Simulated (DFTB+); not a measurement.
DFTB+ input (SCC-DFTB): The folder sk holds the Slater-Koster set scc that CP2K ships.

```
Geometry = xyzFormat {
3

N     -0.00000000    -0.00000000    -1.25788698
C     -0.00000000    -0.00000000    -0.07148933
O      0.00000000     0.00000000     1.15426811
}
Hamiltonian = DFTB {
  SCC = Yes
  SCCTolerance = 1e-8
  MaxSCCIterations = 300
  Charge = -1
  SlaterKosterFiles = Type2FileNames {
    Prefix = "sk/"
    Separator = ""
    Suffix = ".spl"
    LowerCaseTypeName = Yes
  }
  MaxAngularMomentum {
    C = "p"
    N = "p"
    O = "p"
  }
  Filling = Fermi { Temperature [K] = 0 }
}
ParserOptions { ParserVersion = 14 }
```

Output:

```
|===============================================================================
|
|  DFTB+ development version
|
|  Copyright (C) 2006 - 2025  DFTB+ developers group
|
|===============================================================================
|
|  When publishing results obtained with DFTB+, please cite the following
|  reference:
|
|    Recent Developments in DFTB+, a Software Package for Efficient Atomistic
|    Quantum Mechanical Simulations, J. Phys. Chem. A 129, 5373−5390 (2025).
|    [https://doi.org/10.1021/acs.jpca.5c01146]
|
|  You should also cite additional publications crediting the parametrization
|  data you use. Please consult the documentation of the SK-files for the
|  references.
|
|===============================================================================

Reading input file 'dftb_in.hsd'
Parser version: 14

--------------------------------------------------------------------------------
Reading SK-files:
./sk/nn.spl
./sk/nc.spl
./sk/no.spl
./sk/cc.spl
./sk/co.spl
./sk/oo.spl
Done.

Processed input in HSD format written to 'dftb_pin.hsd'

Starting initialization...
--------------------------------------------------------------------------------
WARNING!
-> Dipole printed for a charged system : origin dependent quantity
Mode:                        Static calculation
Self consistent charges:     Yes
SCC-tolerance:                 0.100000E-07
Max. scc iterations:                    300
Shell resolved Hubbard:      No
Spin polarisation:           No
Nr. of up electrons:             8.000000
Nr. of down electrons:           8.000000
Periodic boundaries:         No
Electronic solver:           Relatively robust
Mixer:                       Broyden mixer
Mixing parameter:                  0.200000
Nr. of chrg. vec. in memory:            300
Max. SCC-cycles:                        300
Electronic temperature:              0.100000E-07 H      0.272114E-06 eV
Initial charges:             Set automatically (system chrg:  -0.100E+01)
Included shells:             N:  s, p
                             C:  s, p
                             O:  s, p
Extra options:
                             Mulliken analysis

--------------------------------------------------------------------------------

***  Geometry step: 0

 iSCC Total electronic   Diff electronic      SCC error
    1   -0.77721938E+01    0.00000000E+00    0.10126155E+01
    2   -0.77954773E+01   -0.77721938E+01    0.66014369E+00
    3   -0.78052155E+01   -0.23283536E-01    0.10770387E+00
    4   -0.78063693E+01   -0.97381338E-02    0.62122780E-01
    5   -0.78067243E+01   -0.11538571E-02    0.24912115E-02
    6   -0.78067251E+01   -0.35494975E-03    0.10179138E-04
    7   -0.78067251E+01   -0.85241461E-06    0.26435760E-06
>> Charges saved for restart in charges.bin
    8   -0.78067251E+01   -0.48219206E-11    0.47328363E-10

Total Energy:                       -7.4237480964 H         -202.0105 eV
Extrapolated to 0K:                 -7.4237480964 H         -202.0105 eV
Total Mermin free energy:           -7.4237480964 H         -202.0105 eV
Force related energy:               -7.4237480964 H         -202.0105 eV

 Fermi distribution function

Calculation with static geometry

********************************************************************************
 iSCC Total electronic   Diff electronic      SCC error
    8   -0.78067251E+01   -0.48219206E-11    0.47328363E-10
********************************************************************************

 Total charge:    -1.00000000

 Atomic gross charges (e)
 Atom           Charge
    1      -0.72910007
    2       0.32132117
    3      -0.59222110

Nr. of electrons (up):     16.00000000
Atom populations (up)
 Atom       Population
    1       5.72910007
    2       3.67867883
    3       6.59222110

l-shell populations (up)
 Atom Sh.   l       Population
    1   1   0       1.64026403
    1   2   1       4.08883604
    2   1   0       1.07233852
    2   2   1       2.60634031
    3   1   0       1.76402950
    3   2   1       4.82819160

Orbital populations (up)
 Atom Sh.   l   m       Population  Label
    1   1   0   0       1.64026403  s
    1   2   1  -1       1.36521430  p_y
    1   2   1   0       1.35840744  p_z
    1   2   1   1       1.36521430  p_x
    2   1   0   0       1.07233852  s
    2   2   1  -1       0.90681867  p_y
    2   2   1   0       0.79270297  p_z
    2   2   1   1       0.90681867  p_x
    3   1   0   0       1.76402950  s
    3   2   1  -1       1.72796703  p_y
    3   2   1   0       1.37225753  p_z
    3   2   1   1       1.72796703  p_x

Fermi level:                         0.2294809843 H            6.2445 eV
Band energy:                        -2.1902571663 H          -59.5999 eV
TS:                                  0.0000000000 H            0.0000 eV
Band free energy (E-TS):            -2.1902571663 H          -59.5999 eV
Extrapolated E(0K):                 -2.1902571663 H          -59.5999 eV
Input / Output electrons (q):     16.0000000000     16.0000000000

Energy H0:                          -8.0037531571 H         -217.7932 eV
Energy SCC:                          0.1970280231 H            5.3614 eV
Total Electronic energy:            -7.8067251341 H         -212.4318 eV
Repulsive energy:                    0.3829770377 H           10.4213 eV
Total energy:                       -7.4237480964 H         -202.0105 eV
Extrapolated to 0:                  -7.4237480964 H         -202.0105 eV
Total Mermin free energy:           -7.4237480964 H         -202.0105 eV
Force related energy:               -7.4237480964 H         -202.0105 eV

Non-constrained calculation

SCC converged

Warning: dipole moment is not defined absolutely!
Dipole moment:    0.00000000    0.00000000    0.39792436 au
Dipole moment:    0.00000000    0.00000000    1.01142292 Debye
```

The dipole moment of an ion depends on the origin.
